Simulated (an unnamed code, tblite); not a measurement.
Species of one formula, C14H18Ru (singlet), each relaxed with r2SCAN-D4/def2-SVP in the unnamed code.

In the def2 sets Ru takes a core potential, while STO-3G treats all electrons; there is no spin–orbit coupling. The xTB rows come from tblite. Correlated methods freeze 14 core orbitals; core or outer-core shells of Ru are correlated, in sets that lack core-valence functions. Single mean-field runs in def2-TZVP are fitted with def2-universal-jkfit.

A: At CCSD(T)/def2-SVP, MP2/def2-TZVP the test of the restricted singlet for broken spin symmetry was undecided. B: At CCSD(T)/def2-SVP, MP2/def2-TZVP the test of the restricted singlet for broken spin symmetry was undecided. C: At CCSD(T)/def2-SVP, MP2/def2-TZVP the test of the restricted singlet for broken spin symmetry was undecided.

Other spin states weren't relaxed.

A: Ru(1,2-C5H3Me2)2 (C14H18Ru)

Cartesian coordinates in Å:
```
C 2.763 -1.713 0.571
C 2.126 -0.392 0.279
C 1.688 0.582 1.253
C 1.788 0.455 2.740
C 1.205 1.731 0.533
C 1.338 1.478 -0.873
C 1.906 0.171 -1.028
C -1.783 -0.466 -2.738
C -1.687 -0.585 -1.250
C -2.127 0.394 -0.282
C -2.763 1.714 -0.582
C -1.910 -0.162 1.028
C -1.341 -1.470 0.881
C -1.205 -1.730 -0.523
Ru -0.001 0.002 0.002
H 3.851 -1.607 0.729
H 2.612 -2.414 -0.264
H 2.339 -2.174 1.477
H 2.784 0.766 3.103
H 1.624 -0.582 3.069
H 1.037 1.088 3.238
H 0.812 2.642 0.988
H 1.065 2.161 -1.678
H 2.143 -0.319 -1.974
H -2.778 -0.779 -3.102
H -1.031 -1.100 -3.231
H -1.619 0.570 -3.072
H -3.851 1.607 -0.742
H -2.338 2.170 -1.490
H -2.613 2.419 0.249
H -2.150 0.333 1.971
H -1.070 -2.149 1.690
H -0.812 -2.644 -0.973
```

B: Ru(C5H4Et)2 (C₁₄H₁₈Ru)

Cartesian coordinates in Å:
```
C 1.713 -1.290 -0.367
C 2.899 -1.517 0.522
C 3.887 -2.523 -0.076
C 1.622 -0.332 -1.438
C 0.360 -0.506 -2.101
C -0.336 -1.578 -1.449
C 0.498 -2.062 -0.385
C -1.715 1.286 0.369
C -2.943 1.447 -0.477
C -3.939 2.439 0.131
C -0.531 2.103 0.318
C 0.362 1.679 1.359
C -0.266 0.599 2.065
C -1.545 0.360 1.458
Ru 0.016 0.026 -0.017
H 3.406 -0.554 0.703
H 2.550 -1.872 1.507
H 4.264 -2.174 -1.050
H 3.403 -3.500 -0.241
H 4.752 -2.679 0.588
H 2.387 0.402 -1.698
H -0.002 0.069 -2.954
H -1.321 -1.961 -1.718
H 0.257 -2.878 0.299
H -2.646 1.783 -1.486
H -3.424 0.463 -0.608
H -3.482 3.435 0.248
H -4.265 2.107 1.130
H -4.835 2.548 -0.501
H -0.349 2.909 -0.394
H 1.342 2.105 1.578
H 0.152 0.060 2.916
H -2.271 -0.394 1.767
```

C: RuCp(C5H4tBu) (C14H18Ru)

Cartesian coordinates in Å:
```
C -0.3773 -1.9477 -2.8333
C -0.9646 -2.3013 -1.5714
C 0.0978 -2.4723 -0.6203
C 1.3412 -2.2182 -1.2925
C 1.0474 -1.8959 -2.6610
C -0.0709 1.0363 0.2519
C -0.1611 0.8091 1.7503
C 1.0616 0.0309 2.2545
C -1.4346 0.0294 2.1016
C -0.2031 2.1898 2.4347
C -1.1756 1.1828 -0.6640
C -0.6578 1.5198 -1.9591
C 0.7714 1.5891 -1.8581
C 1.1321 1.2943 -0.5010
Ru 0.1135 -0.4200 -1.3605
H -0.9183 -1.7599 -3.7620
H -2.0296 -2.4344 -1.3743
H -0.0185 -2.7683 0.4236
H 2.3356 -2.2759 -0.8466
H 1.7791 -1.6619 -3.4359
H 0.9819 -0.1426 3.3404
H 1.9980 0.5836 2.0762
H 1.1399 -0.9431 1.7459
H -2.3429 0.5920 1.8325
H -1.4608 -0.9355 1.5700
H -1.4763 -0.1651 3.1858
H 0.7045 2.7710 2.2046
H -0.2723 2.0792 3.5299
H -1.0730 2.7732 2.0923
H -2.2309 1.0622 -0.4187
H -1.2476 1.6966 -2.8593
H 1.4619 1.8278 -2.6678
H 2.1491 1.2752 -0.1085
```

Question: Estimate which lies lowest at each level, and how far above it the others are (eV).

Answer: 
```
              level     A     B     C
           GFN1-xTB  0.00  0.30  0.27
           GFN2-xTB  0.00  0.23  0.21
          HF/STO-3G  0.00  0.15  0.33
        HF/def2-SVP  0.00  0.18  0.39
       HF/def2-TZVP  0.00  0.11  0.32
    PBE-D4/def2-SVP  0.00  0.35  0.40
   PBE-D4/def2-TZVP  0.00  0.32  0.36
r2SCAN-D4/def2-TZVP  0.00  0.30  0.29
   PBE0-D4/def2-SVP  0.00  0.34  0.39
  PBE0-D4/def2-TZVP  0.00  0.30  0.33
  ωB97X-V/def2-TZVP  0.00  0.27  0.23
       MP2/def2-SVP  0.00  0.41  0.25
      MP2/def2-TZVP  0.00  0.36  0.26
      CCSD/def2-SVP  0.00  0.32  0.26
   CCSD(T)/def2-SVP  0.00  0.35  0.24
```
Point groups (tolerance 0.1 Å): A C2h, B C2, C not assigned.

Cost: timed runs behind this (inputs of 33 atoms), on AMD EPYC 7R13, plus one NVIDIA H100 GPU. For example: PBE0-D4/def2-SVP single point in the unnamed code (3 runs), 2.7 to 7 s each on one NVIDIA H100 GPU, with 2 threads; r2SCAN-D4/def2-TZVP single point in the unnamed code (3 runs), 3.8 to 4.9 s each on one NVIDIA H100 GPU, with 2 threads; PBE-D4/def2-TZVP single point in the unnamed code (3 runs), 4.3 to 5.5 s each on one NVIDIA H100 GPU, with 2 threads; MP2/def2-TZVP single point in the unnamed code (3 runs), 4.8 to 6 s each on one NVIDIA H100 GPU, with 2 threads; CCSD(T)/def2-SVP single point in the unnamed code (3 runs), 24 to 34 s each on one NVIDIA H100 GPU, with 2 threads. The times give a sense of scale, and aren't a controlled comparison. The hosts and some GPUs were shared, so the times are rough. The unnamed code was a development build.
